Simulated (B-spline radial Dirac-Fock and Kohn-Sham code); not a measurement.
## The L3-M45M45 Auger spectrum of Th²⁺

System: Th²⁺ in the configuration [Rn] 5f1 6d1.

Method: Dirac-Fock energy differences between relaxed states, corrected for Breit and QED terms. Computed with a radial atomic solver. The two-hole levels come from diagonalising the Coulomb interaction among the jj configurations; intensities are independent-particle Coulomb rates. Kinetic energies are from the vacuum level. Electron correlation is not included. Open outer shells are spectators and are not coupled to the holes.

```
kinetic energy (eV)  J  leading jj holes (weight)  leading LS term (weight)
             9172.1  0                M4M4 (1.00)                ³P0 (0.54)
             9201.7  2                M4M4 (1.00)                ³F2 (0.63)
             9349.3  4                M4M5 (1.00)                ¹G4 (0.84)
             9350.5  1                M4M5 (1.00)                ³P1 (1.00)
             9356.1  2                M4M5 (1.00)                ³P2 (0.51)
             9368.2  3                M4M5 (1.00)                ³F3 (1.00)
             9488.7  0                M5M5 (1.00)                ¹S0 (0.54)
             9513.8  2                M5M5 (1.00)                ¹D2 (0.49)
             9524.4  4                M5M5 (1.00)                ³F4 (0.84)
```

The intensity is shared as follows: 9349.3 eV 47.4 %, 9524.4 eV 25.5 %, 9368.2 eV 7.9 %, 9513.8 eV 7.9 %, 9356.1 eV 6.1 %, 9201.7 eV 2.7 %, 9488.7 eV 1.5 %, 9172.1 eV 0.5 %, 9350.5 eV 0.5 %.

The strongest line, by its leading LS label ¹G4, lies at 9349.3 eV. The mean weight of the leading component is 1.00 in jj and 0.71 in LS coupling, so jj labels describe these levels better.
